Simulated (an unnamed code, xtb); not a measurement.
One start, two levels: Ti2H8, start arrangement: direct bond, ends staggered.

```xyz
10

Ti    -0.4944    -1.0481    -1.1032
Ti     0.4944     1.0481     1.1032
H     -0.7446    -0.0146    -2.6898
H     -2.3991    -1.0540    -0.9608
H     -0.5498    -2.7291    -0.1982
H      1.1047    -1.6897    -1.9272
H     -0.6605     2.5564     0.9047
H     -0.5228     0.6369     2.6667
H      1.9549     0.1873     1.9833
H      1.8172     2.1069     0.2214
```
Charge 0, spin multiplicity 1.

With GFN2-xTB as run in xtb 6.7.1 the first stationary point (saddle of order 4, 299i, 298i, 110i, 110i cm⁻¹; D4d, probably held by the symmetry of the start) lies 25.3 kcal/mol below the start; after following the imaginary mode down by a further 17.3 kcal/mol, the network of the start is kept, and the end is three-dimensional, 9 bonds (2 Ti with 5 neighbours); point group D2d.

What does PBE0-D3(BJ)/def2-TZVP, restricted in the unnamed code give from the same start?

A different structure: the first stationary point (first-order saddle, 45i cm⁻¹; C2h) lies 174.0 kcal/mol below the start, and on the way to it two H atoms move into bridging positions; after following the imaginary mode down by a further 0.10 kcal/mol, this new network is kept, and the end is three-dimensional, 11 bonds (2 H with 2 neighbours, 2 Ti with 6 neighbours); point group C2h.
Bond lengths (Å): Ti1–Ti2 3.020, Ti1–H3 1.700, Ti1–H4 1.687, Ti1–H5 1.687, Ti1–H6 1.827, Ti1–H7 1.827, Ti2–H6 1.827, Ti2–H7 1.827, Ti2–H8 1.687, Ti2–H9 1.700, Ti2–H10 1.687; angles (°): Ti2–Ti1–H3 121.3, Ti2–Ti1–H4 102.9, Ti2–Ti1–H5 102.8, Ti2–Ti1–H6 34.3, Ti2–Ti1–H7 34.3, H3–Ti1–H4 112.5, H3–Ti1–H5 112.5, H3–Ti1–H6 115.5, H3–Ti1–H7 115.3, H4–Ti1–H5 102.9, H4–Ti1–H6 128.6, H4–Ti1–H7 75.3, H5–Ti1–H6 75.0, H5–Ti1–H7 128.7 (the first ones only). PBE0-D3(BJ): Another start of this set ends 12.2 kcal/mol lower at this level (three-dimensional, 12 bonds (3 H with 2 neighbours, 1 Ti with 6 neighbours, 1 Ti with 7 neighbours); Cs). Bonds are judged by distance (1.2 times the sum of covalent radii, 1.32 for bridging hydrogen, 1.5 where pieces are held stiffly; atoms across a flat four-ring of two O, N, S or halogen bridges, and doubly bridged s-block atoms, are not joined).
